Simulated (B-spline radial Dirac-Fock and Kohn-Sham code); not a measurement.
## Magnetic form factor of the 3d shell of Fm⁷⁵⁺

System: fermium as Fm⁷⁵⁺ in the configuration [Ar] 3d7.

These are calculated numbers from a radial atomic solver; the model is Dirac-Fock orbitals of the configuration average with a finite nucleus. ⟨j_K⟩ is the integral of the 3d radial density with the spherical Bessel function j_K(4πsr), s = sin θ/λ.

```csv
s (Å⁻¹),⟨j0⟩,⟨j2⟩,⟨j4⟩
0,1.0000,0.0000,0.0000
0.08,0.9992,0.0003,0.0000
0.1,0.9988,0.0005,0.0000
0.12,0.9983,0.0007,0.0000
0.15,0.9973,0.0011,0.0000
0.19,0.9957,0.0017,0.0000
0.23,0.9937,0.0025,0.0000
0.29,0.9900,0.0040,0.0000
0.36,0.9846,0.0061,0.0000
0.45,0.9761,0.0095,0.0000
0.56,0.9632,0.0146,0.0001
0.7,0.9431,0.0225,0.0002
0.87,0.9134,0.0340,0.0005
1.08,0.8698,0.0505,0.0011
1.34,0.8067,0.0738,0.0026
```

Radial moments of the shell: ⟨r²⟩ = 0.01624, ⟨r⁴⟩ = 0.0004432, ⟨r⁶⟩ = 1.826e-05 in powers of bohr.
